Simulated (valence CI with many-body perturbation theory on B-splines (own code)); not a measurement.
**From CI to CI+MBPT in At54+**

Computed by relativistic CI+MBPT: three valence electrons over a frozen Dirac-Fock core [Ar] 3d10, a basis of 11 s, 11 p, 9 d, 7 f, 5 g, 2 h, 1 i functions for each j, with the one-electron correlation potential Σ1, the two-electron term Σ2, the three-electron term Σ3, Breit, model QED; selected CI, second order for the rest (own B-spline code, finite nucleus).

No measured spectrum was set against this ion. As an estimate, large intervals hold to a few tenths of a per cent, small ones and those within an open d or f shell to about a per cent.

Each rung adds one term. CI alone is the Dirac-Coulomb CI over the frozen core; QED comes last and gives the full result, which names the levels. Energies are above (4s^2 4p1/2) J=1/2 on the same rung, in eV.

Levels are named by their leading jj configuration (3d3/2^4 stands for four electrons in 3d with j = 3/2), which in mixed levels can hold well under half, so a name can repeat and another be missing. Letters in brackets count levels of one name in rising energy.

| Level | CI alone | Σ1 | Σ2 | Σ3 | Breit | QED | Full |
| --- | --- | --- | --- | --- | --- | --- | --- |
| (4s 4p1/2^2) J=1/2 | 127.13 | -0.159 | +0.008 | +0.007 | +1.861 | -2.234 | 126.61 |
| (4s^2 4p3/2) J=3/2 | 207.62 | +0.385 | +0.167 | +0.002 | -2.259 | +0.157 | 206.07 |
| (4s 4p1/2 4p3/2) J=3/2 [a] | 317.22 | +0.221 | +0.689 | +0.021 | -0.417 | -2.060 | 315.68 |
| (4s 4p1/2 4p3/2) J=5/2 | 328.23 | +0.223 | +0.393 | +0.014 | -0.568 | -2.049 | 326.24 |
| (4s 4p1/2 4p3/2) J=3/2 [b] | 343.13 | +0.220 | -0.154 | +0.006 | -0.554 | -2.001 | 340.65 |
| (4s 4p1/2 4p3/2) J=1/2 | 345.86 | +0.227 | -0.595 | +0.004 | -0.404 | -2.069 | 343.02 |
| (4s^2 4d3/2) J=3/2 | 411.40 | +0.080 | -0.772 | +0.003 | -2.677 | -0.417 | 407.61 |
| (4s^2 4d5/2) J=5/2 | 452.65 | +0.229 | -0.506 | +0.006 | -3.567 | -0.273 | 448.54 |
| (4p1/2^2 4p3/2) J=3/2 | 469.87 | +0.060 | -0.332 | +0.016 | +1.276 | -4.198 | 466.69 |
| (4s 4p1/2 4d3/2) J=3/2 [a] | 510.44 | -0.095 | +0.486 | +0.030 | -0.888 | -2.574 | 507.39 |
| (4s 4p1/2 4d3/2) J=5/2 | 520.45 | -0.091 | +0.249 | +0.024 | -1.033 | -2.560 | 517.04 |
| (4s 4p3/2^2) J=5/2 | 532.30 | +0.601 | +0.485 | +0.012 | -2.748 | -1.875 | 528.77 |
| (4s 4p1/2 4d3/2) J=1/2 | 537.07 | -0.089 | -0.671 | +0.009 | -0.884 | -2.559 | 532.87 |
| (4s 4p1/2 4d3/2) J=3/2 [b] | 539.44 | -0.079 | -0.658 | +0.005 | -0.914 | -2.588 | 535.21 |
| (4s 4p3/2^2) J=1/2 | 552.72 | +0.610 | -0.001 | -0.001 | -2.625 | -1.899 | 548.80 |
| (4s 4p3/2^2) J=3/2 | 557.35 | +0.611 | -0.557 | +0.001 | -2.695 | -1.898 | 552.81 |
| (4s 4p1/2 4d5/2) J=5/2 [a] | 564.58 | +0.058 | -0.043 | +0.020 | -1.742 | -2.451 | 560.43 |
| (4s 4p1/2 4d5/2) J=7/2 | 572.32 | +0.065 | -0.186 | +0.022 | -1.940 | -2.431 | 567.85 |
| (4s 4p1/2 4d5/2) J=5/2 [b] | 579.66 | +0.064 | -0.320 | +0.001 | -1.790 | -2.469 | 575.14 |

The middle columns are the shifts that each term adds.

Q: How does the ionisation energy move along the ladder, and which term matters most?

A: CI alone 3392.4, + Σ1 3394.5, + Σ2 3394.5, + Σ3 3394.5, + Breit 3389.4, + QED 3389.3 eV. The largest step is Breit, -5.0 eV. NIST lists 3388 ± 5 eV (theoretical).

Run time: the calculation behind this took 1.8 min of wall time on one thread of Intel Xeon Platinum 8488C (Sapphire Rapids). The host was shared with other jobs.
